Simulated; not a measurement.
# Which is lower?

The two ends of one reaction step of CH7AlClN, singlet (PBE0-D4/def2-TZVP).

A:

| atom | x (Å) | y (Å) | z (Å) |
| --- | --- | --- | --- |
| Al1 | -0.0208 | 0.6470 | 0.1425 |
| N2 | 1.7152 | 0.5677 | 0.4352 |
| C3 | -0.8908 | -0.1929 | -1.3704 |
| Cl4 | -1.1189 | 1.8596 | 1.4743 |
| H5 | -0.1423 | -1.5126 | 1.6353 |
| H6 | -0.8834 | -1.4081 | 1.6831 |
| H7 | 2.3745 | 0.0722 | -0.1420 |
| H8 | 2.1896 | 1.0395 | 1.1875 |
| H9 | -1.8435 | -0.6422 | -1.0783 |
| H10 | -1.1103 | 0.5430 | -2.1498 |
| H11 | -0.2693 | -0.9733 | -1.8173 |

B:

```csv
atom,x (Å),y (Å),z (Å)
Al1,-0.6490,0.0546,0.5647
N2,1.3880,0.0876,0.7423
C3,-0.9464,-0.3366,-1.3305
Cl4,-0.9486,2.1122,1.1414
H5,1.8297,-0.8056,0.5485
H6,-1.0230,-1.0033,1.6975
H7,1.7827,0.7824,0.1152
H8,1.6304,0.3619,1.6897
H9,-2.0158,-0.3329,-1.5637
H10,-0.4805,0.4038,-1.9890
H11,-0.5675,-1.3243,-1.6160
```

Program: an electronic-structure code. Basis: def2-TZVPP. Cores are frozen in the correlated methods. B3LYP uses VWN-RPA correlation.

Task: Which structure is lower at CCSD(T), and by how much? (To be estimated.)

Result: Computed: B, by 0.507 eV (electronic energy, against the other). By their contacts, A is a complex of CH₅AlClN ([CH3][Al]([NH2])[Cl]) + H₂ and B is CH₇AlClN ([CH3][AlH]([NH3])[Cl]).

All methods give the same order:

| method | E(B) − E(A) (eV) |
| --- | --- |
| SPW92 | -0.600 |
| PBE-D4 | -0.463 |
| BLYP-D4 | -0.363 |
| r2SCAN-D4 | -0.479 |
| B97M-V | -0.603 |
| PBE0-D4 | -0.548 |
| B3LYP-D4 | -0.443 |
| r2SCAN0-D4 | -0.539 |
| BHLYP-D4 | -0.536 |
| CAM-B3LYP-D4 | -0.493 |
| wB97X-V | -0.527 |
| wB97M-V | -0.484 |
| B2PLYP | -0.448 |
| PBE-QIDH | -0.562 |
| RPA on PBE | -0.505 |
| HF | -0.587 |
| MP2 | -0.450 |
| CCSD | -0.527 |
| CCSD(T) | -0.507 |

The T1 diagnostic stays at or below 0.009.

Labels in which every atom is bracketed show which atoms are joined, not bond orders.

For scale, one of the runs: CCSD(T)/def2-TZVPP, 244 basis functions, launched by `dft run in.yaml --threads 4 --pin off --events-out ev --progress --plain --max-ram 9574MiB`. The run took 100 s on 4 CPU threads of an Arm Neoverse V1 (shared host), with 4.6 GiB of host memory at its peak.
